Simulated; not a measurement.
Correlation energies from several functionals, in hartree. Species: Cr [Ar] 3d5 4s1; Xe [Xe]; Fr8+ [Xe] 4f14 5d10 6s1. All-electron calculation, non-relativistic Kohn-Sham, PBE, spin-polarised, spherical densities, point nucleus. Program: a radial shooting solver on a logarithmic mesh with Libxc functionals. Every spin shell is full or empty, so the densities are truly spherical. Functionals are evaluated on that one density, not self-consistently.

functional        Cr       Xe     Fr8+
PW92         -1.9372  -5.1784  -8.6843
VWN5         -1.9469  -5.2004  -8.7192
PZ           -1.9270  -5.1791  -8.6937
PBE         -0.98345  -2.9169  -5.0853
PBEsol       -1.1357  -3.2957  -5.6825
P86          -1.1169  -3.3082  -5.7124
PW91         -1.0736  -3.1476  -5.4666
OP (B88)    -0.96754  -2.6664  -4.3754
revTPSS      -1.0024  -2.9544  -5.1164
r2SCAN       -1.0007  -2.9247  -5.0999
B95          -1.1539  -3.5543  -6.4022
Tao-Mo      -0.92415  -2.8186  -4.9790

Timing: 3 timed runs behind this took 0.27 to 0.47 s of wall time each, on one thread (processor not recorded).
